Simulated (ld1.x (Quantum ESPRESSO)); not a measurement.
**Scattering properties, ultrasoft potential for Lu (Z = 71)**

| Quantity | Value |
| --- | --- |
| Element | lutetium |
| Generator | ld1.x (Quantum ESPRESSO) 7.5 |
| Type | ultrasoft |
| Functional | PBEsol |
| Relativity | scalar-relativistic |
| Frozen core | [Kr] 4d10 5s2 |
| Valence charge | 23 |
| Reference configuration | 4f14 5p6 5d0 6s0 6p0 (charge +3) |
| Partial waves | 6s (bound, empty): rcut 1.95, rcutus 2.65 bohr; 6s channel at -1.5 Ry: rcut 1.95, rcutus 2.65 bohr; 5p (bound): rcut 1.75, rcutus 2.10 bohr; 6p (bound, empty): rcut 1.75, rcutus 2.10 bohr; 5d (bound, empty): rcut 1.85, rcutus 2.15 bohr; 5d channel at -1.35 Ry: rcut 1.85, rcutus 2.15 bohr; 4f (bound): rcut 1.00, rcutus 1.05 bohr; 4f channel at 2.15 Ry: rcut 1.00, rcutus 1.05 bohr |
| Local potential | all-electron potential smoothed inside 1.95 bohr (lloc = -2) |
| Core correction | Bessel-smoothed model core inside 0.65 bohr |
| Augmentation charge | PSQ, radius 0.70 bohr |

The phase is arctan(r·u′/u) with u = r·R(r), unwrapped; energies in Ry, scanned from -6 to 5 Ry. A pole is an energy at which the radial function vanishes at the test radius. The pseudo phase is shifted by a multiple of π to meet the all-electron one at the reference energy, and phase errors are pseudo minus all-electron; the curves can meet again beyond the range given. Levels narrower than the energy grid can be missing from the lists of poles. Where the grid stepped over a known ghost or core level, its pole and its step of π were put in at the level’s energy.

Task: For each channel, where are the poles, and over which energies does the pseudopotential scatter like the atom?

Result:

```
channel  radius (bohr)  reference energy (Ry)  poles, all-electron  poles, pseudo  unbroken range about the reference energy with phases within 0.05 rad  phase error 1 Ry above the reference energy (rad)
      s           2.91                  -1.79                 0.03    -2.15, 0.04                                                            -2.1 to 2.5                                             +0.000
      p           2.91                  -1.32          -4.20, 1.45    -4.20, 1.39                                                              below 3.3                                             -0.002
      d           2.91                  -1.84          -1.38, 3.92    -1.38, 3.93                                                        the whole range                                             -0.000
      f           2.91                  -2.66          -2.65, 1.61    -2.65, 1.61                                                              below 4.1                                             +0.000
```

Note: ghost state, extra bound levels that the all-electron valence spectrum of the same l lacks: s at -29.2 eV. A true bound ghost makes a file unfit for plane-wave use.

Phases in the p channel:

```
E (Ry)  all-electron  pseudo
 -6.00         1.388   1.388
 -5.74         1.380   1.380
 -5.48         1.369   1.369
 -5.22         1.356   1.356
 -4.96         1.335   1.335
 -4.70         1.295   1.295
 -4.44         1.114   1.114
 -4.18        -1.593  -1.593
 -3.92        -1.730  -1.730
 -3.66        -1.772  -1.772
 -3.40        -1.802  -1.802
 -3.14        -1.830  -1.830
 -2.88        -1.861  -1.861
 -2.62        -1.898  -1.899
 -2.36        -1.947  -1.947
 -2.10        -2.015  -2.015
 -1.84        -2.118  -2.119
 -1.58        -2.291  -2.291
 -1.32        -2.612  -2.612
 -1.06        -3.184  -3.184
 -0.80        -3.797  -3.799
 -0.54        -4.163  -4.165
 -0.28        -4.358  -4.359
 -0.02        -4.471  -4.473
  0.24        -4.546  -4.548
  0.50        -4.598  -4.601
  0.76        -4.638  -4.641
  1.02        -4.670  -4.674
  1.28        -4.697  -4.701
  1.54        -4.720  -4.726
  1.80        -4.742  -4.749
  2.06        -4.762  -4.771
  2.32        -4.782  -4.795
  2.58        -4.803  -4.820
  2.84        -4.825  -4.849
  3.10        -4.850  -4.884
  3.36        -4.879  -4.931
  3.62        -4.915  -5.000
  3.88        -4.962  -5.114
  4.14        -5.029  -5.345
  4.40        -5.132  -5.930
  4.66        -5.312  -6.868
  4.92        -5.679  -7.340
```

Timing: the calculation behind this took 1.5 s of wall time on one thread (processor not recorded).
